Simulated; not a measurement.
A set of 12 reactions (group exchange), with CCSD(T)/CBS values in kJ/mol:

| reaction | ΔE |
| --- | --- |
| `CCCC` + `O[SiH2]F` → `CC[SiH](O)F` + `CC` | -39.1 |
| `[O]=[V]([OH])([OH])[OH]` + CH₄ → `[CH3][V](=[O])([OH])[OH]` + H₂O | 139.2 |
| `F[SiH2]I` + `O=C(O)O[SiH3]` → `O=C(O[SiH3])[SiH2]F` + `OI` | 248.4 |
| `[CH3][AlH][CH2]Br` + `C[SiH2]F` → `[CH3][AlH][CH2][SiH2]F` + `CBr` | -15.5 |
| `N=C([SiH3])[SeH]` + `[BH2][AlH][OH]` → `[OH][AlH][BH][SeH]` + `N=C[SiH3]` | -129.8 |
| `S[SiH2]S` + `[SiH3][GeH3]` → `S[SiH2][SiH2][GeH3]` + H₂S | 49.3 |
| `[NH2][GeH2][O][GeH2][NH2]` + `C=O` → `[NH2][GeH2][CH]=O` + `[NH2][GeH2][OH]` | 85.4 |
| `CO[CH2][GaH][ZnH]` + CH₃OH → `[CH3][ZnH]` + `CO[CH2][GaH][OH]` | -116.5 |
| `C=CCC1CO1` + `FCF` → `C=CC(F)F` + `CC1CO1` | -15.3 |
| `F[Si](F)([SiH3])Cl` + `C=O` → `O=C[Si](F)(F)[SiH3]` + HCl | 127.1 |
| `O[SiH2][Si](F)(Cl)Cl` + `C#C` → `C#C[Si](F)(Cl)Cl` + `O[SiH3]` | -46.0 |
| `C[SiH](N)[TeH]` + `N=C[SiH3]` → `N=C([SiH3])[TeH]` + `C[SiH2]N` | 79.6 |

Computed with an electronic-structure code on PBE0-D4/def2-TZVP structures; ΔE is electronic, products minus reactants. CCSD(T)/CBS is the MP2 limit (def2-TZVPP, def2-QZVPP) plus CCSD(T) − MP2 in def2-TZVPP, frozen cores. This one scheme is used for every species. DFT in def2-TZVPP. B3LYP here is the variant with VWN-RPA as its local correlation; programs differ in this. Elements past krypton have def2 core potentials. For Br, Ga, Ge, I, Se, Te, V outer-core shells are correlated without core-valence functions, which leaves a few kJ/mol of doubt a bond. Scalar relativity is left out up to krypton. Each species was taken in one conformer, which may not be the lowest.

Question: Give the mean, mean absolute and largest difference (level minus CCSD(T)/CBS, kJ/mol) for: PBE-D4, PBE0-D4, B3LYP-D4, PBE, r2SCAN, B3LYP, MP2/def2-TZVPP, SCS-MP2/def2-TZVPP, CCSD/def2-TZVPP, MP2/def2-QZVPP, SCS-MP2/def2-QZVPP, HF/CBS(def2), MP2/CBS(def2), CCSD/CBS(def2). (An estimate is asked.)

Answer: Computed: 
```
             level  mean  mean absolute  largest
            PBE-D4  -0.7            8.5     17.3
           PBE0-D4   2.5            6.1     15.6
          B3LYP-D4   1.2            5.5     14.9
               PBE  -1.1            8.3    -21.1
            r2SCAN   1.3            6.2     22.8
             B3LYP   0.5            6.1     17.2
    MP2/def2-TZVPP   1.8            7.8    -17.8
SCS-MP2/def2-TZVPP   1.4            6.0    -12.9
   CCSD/def2-TZVPP   0.6            2.5      9.5
    MP2/def2-QZVPP   1.7            6.8    -16.9
SCS-MP2/def2-QZVPP   1.3            5.2    -10.9
      HF/CBS(def2)   8.8           11.4     37.8
     MP2/CBS(def2)   2.0            6.1    -15.2
    CCSD/CBS(def2)   0.7            2.4     -9.4
```

The largest T1 diagnostic in the set is 0.032, for `[O]=[V]([OH])([OH])[OH]` (customary mark 0.02).

CCSD(T)/CBS is a level of theory with its own doubt, and the functionals carry their triple-zeta basis error, so these figures describe this set and don't rank the functionals.

Wall-clock times of runs on species here (2 to 14 atoms): PBE-D4/def2-TZVPP single point (46 runs), 0.2 to 15 s each on 2 to 4 threads, plus one NVIDIA H100 GPU for 2 of the runs; PBE0-D4/def2-TZVPP single point (46 runs), 0.2 to 9.5 s each on 2 to 4 threads, plus one NVIDIA H100 GPU for 2 of the runs; CCSD(T)/def2-QZVPP single point (10 runs), 0.95 s to 4.8 min each on 2 to 4 threads; MP2/def2-QZVPP single point (34 runs), 3.5 to 37 s each on 2 to 4 threads, plus one NVIDIA H100 GPU for 2 of the runs; CCSD(T)/def2-TZVPP single point (44 runs), 0.25 s to 7.4 min each on 2 to 4 threads, plus one NVIDIA H100 GPU for 3 of the runs; PBE0-D4/def2-TZVP vibrational analysis (33 runs), 0.8 s to 3.4 min each on 2 to 4 threads. They ran on various AMD EPYC, Arm Neoverse and Intel Xeon processors (where recorded). Some hosts and some GPUs were shared, so the times are rough. The program was a development build.
